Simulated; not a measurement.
The astatine ion At+, configuration [Hg] 6p4.

Method: scalar-relativistic Kohn-Sham, r2SCAN, spin-polarised, spherical densities, finite nucleus; open shells are filled with parallel spins first (spin-orbit coupling, left out, can overturn this in heavy ions); meta-GGA in the generalised Kohn-Sham scheme; Fermi nuclear charge, rms radius 5.5391 fm; computed with a radial shooting solver on a logarithmic mesh with Libxc functionals.

Energy parts (hartree):
| part | energy |
|---|---|
| total | -22862.3008 |
| kinetic | 26102.3768 |
| electron-nucleus | -57243.9612 |
| Hartree | 8690.7143 |
| exchange-correlation | -411.4308 |

Orbitals (lengths in bohr, moments of r in powers of bohr; <r^-3> diverges for s and p1/2):
| orbital | occ. | eigenvalue (hartree) | <r^2> | <r^-3> |
|---|---|---|---|---|
| 1s up | 1 | -3527.239 | 0.0003253 | - |
| 1s down | 1 | -3527.236 | 0.0003253 | - |
| 2s up | 1 | -640.9263 | 0.004910 | - |
| 2s down | 1 | -640.9261 | 0.004910 | - |
| 2p up | 3 | -545.2229 | 0.004237 | 34190 |
| 2p down | 3 | -545.2217 | 0.004237 | 34190 |
| 3s up | 1 | -157.1015 | 0.03146 | - |
| 3s down | 1 | -157.1008 | 0.03146 | - |
| 3p up | 3 | -129.8388 | 0.03291 | 8061 |
| 3p down | 3 | -129.8377 | 0.03291 | 8061 |
| 3d up | 5 | -103.2048 | 0.02733 | 952.0 |
| 3d down | 5 | -103.2038 | 0.02733 | 952.0 |
| 4s up | 1 | -37.53590 | 0.1487 | - |
| 4s down | 1 | -37.53386 | 0.1487 | - |
| 4p up | 3 | -28.57116 | 0.1710 | 2020 |
| 4p down | 3 | -28.56911 | 0.1710 | 2020 |
| 4d up | 5 | -18.52581 | 0.1902 | 213.6 |
| 4d down | 5 | -18.52345 | 0.1902 | 213.6 |
| 4f up | 7 | -7.55670 | 0.2073 | 44.91 |
| 4f down | 7 | -7.55399 | 0.2072 | 44.92 |
| 5s up | 1 | -7.30792 | 0.6998 | - |
| 5s down | 1 | -7.30170 | 0.7005 | - |
| 5p up | 3 | -4.72578 | 0.9034 | 405.4 |
| 5p down | 3 | -4.72188 | 0.9031 | 404.8 |
| 5d up | 5 | -1.82483 | 1.452 | 30.85 |
| 5d down | 5 | -1.81654 | 1.431 | 31.08 |
| 6s up | 1 | -1.07196 | 4.242 | - |
| 6s down | 1 | -1.00914 | 4.159 | - |
| 6p up | 3 | -0.56941 | 6.787 | 45.84 |
| 6p down | 1 | -0.49970 | 6.988 | 45.77 |

The highest occupied level is 6p down at -13.598 eV. Summed over all electrons, <r^2> = 63.68 bohr^2, which gives a Langevin (diamagnetic) susceptibility term of -50.4 x 10^-6 cm^3/mol.

Timing: the calculation behind this took 0.31 s on one thread (processor not recorded).
